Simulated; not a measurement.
A set of 12 reactions (ligand exchange), with CCSD(T)/CBS values in kJ/mol:

| reaction | ΔE |
| --- | --- |
| `BC[SiH2]S[SiH3]` + `[NH2][AlH2]` → `BC[SiH2][NH][AlH2]` + `[SiH3]S` | 10.2 |
| `[F][Zn][Cl]` + `CNC` → `C[N](C)[Zn][Cl]` + H–F | 59.5 |
| `CB(N)O` + `BN` → `BNB(C)N` + H₂O | 37.7 |
| `C=C[SiH2]S` + `O[SiH3]` → `[SiH3]O[SiH2]S` + `C=C` | -112.8 |
| `FBO[SiH3]` + `CC[SeH]` → `CC[Se]BF` + `O[SiH3]` | 71.3 |
| `[OH][GeH]([OH])[Cl]` + CH₃OH → `C[O][GeH]([OH])[OH]` + HCl | 34.2 |
| `CO[SiH2][AlH2]` + NH₃ → `N[SiH2][AlH2]` + CH₃OH | 45.7 |
| `FBO[SiH3]` + H₂S → `[SiH3]OBS` + H–F | 77.2 |
| `OB[SiH]1C[SiH2]1` + NH₃ → `N[SiH]1C[SiH2]1` + `BO` | -43.6 |
| `BCC(C)=O` + `OCO` → `BOCO` + `CC(C)=O` | -133.4 |
| `COB(O)S` + H–F → `COB(O)F` + H₂S | -74.9 |
| `CC[CH](C)[AlH2]` + `C[SiH2]N` → `C[SiH2][NH][AlH2]` + `CCCC` | -136.8 |

Isolated molecules relaxed with PBE0-D4/def2-TZVP; ΔE leaves out vibrations. CCSD(T)/CBS adds triple-zeta CCSD(T) − MP2 to the extrapolated MP2 energy (def2 sets, frozen cores). This one scheme is used for every species. DFT in def2-TZVPP. B3LYP here is the variant with VWN-RPA as its local correlation; programs differ in this. For Ge, Se outer-core shells are correlated without core-valence functions, which leaves a few kJ/mol of doubt a bond. Scalar relativity is left out up to krypton. Each species was taken in one conformer, which may not be the lowest.

**Question.** Give the mean, mean absolute and largest difference (level minus CCSD(T)/CBS, kJ/mol) for: PBE-D4, r2SCAN-D4, PBE0-D4, B3LYP-D4, B2PLYP, PBE, PBE0, MP2/def2-TZVPP, SCS-MP2/def2-TZVPP, CCSD/def2-TZVPP, CCSD(T)/def2-TZVPP, MP2/def2-QZVPP, HF/CBS(def2), MP2/CBS(def2). (Best estimate.)

**Answer.** The program gave:
```tsv
level	mean	mean absolute	largest
PBE-D4	4.2	8.2	16.3
r2SCAN-D4	2.1	3.3	8.7
PBE0-D4	3.2	5.5	9.6
B3LYP-D4	0.6	3.6	-8.2
B2PLYP	-0.3	5.9	10.8
PBE	4.3	6.5	15.1
PBE0	3.3	5.0	11.3
MP2/def2-TZVPP	-1.5	3.0	-13.7
SCS-MP2/def2-TZVPP	-1.7	4.7	-8.7
CCSD/def2-TZVPP	-1.0	4.7	-9.9
CCSD(T)/def2-TZVPP	-0.8	3.1	-6.0
MP2/def2-QZVPP	-0.9	2.8	-8.2
HF/CBS(def2)	-0.7	20.5	35.4
MP2/CBS(def2)	-0.6	3.6	7.8
```

The largest T1 diagnostic in the set is 0.016, for `[F][Zn][Cl]` (customary mark 0.02).

CCSD(T)/CBS is a level of theory with its own doubt, and the functionals carry their triple-zeta basis error, so these figures describe this set and don't rank the functionals.

Wall-clock times of runs on species here (2 to 16 atoms): PBE-D4/def2-TZVPP single point (41 runs), 0.2 to 4.3 s each on 2 to 8 threads; r2SCAN-D4/def2-TZVPP single point (41 runs), 0.45 to 9.5 s each on 2 to 8 threads; PBE0-D4/def2-TZVP relaxation (41 runs), 0.6 s to 1.8 min each on 2 to 8 threads, plus one NVIDIA H100 GPU for one of the runs; PBE0-D4/def2-TZVP vibrational analysis (33 runs), 0.8 s to 3.6 min each on 2 to 8 threads. They ran on various AMD EPYC, Arm Neoverse and Intel Xeon processors (where recorded). Some hosts and some GPUs were shared with other jobs. The program was a development build.
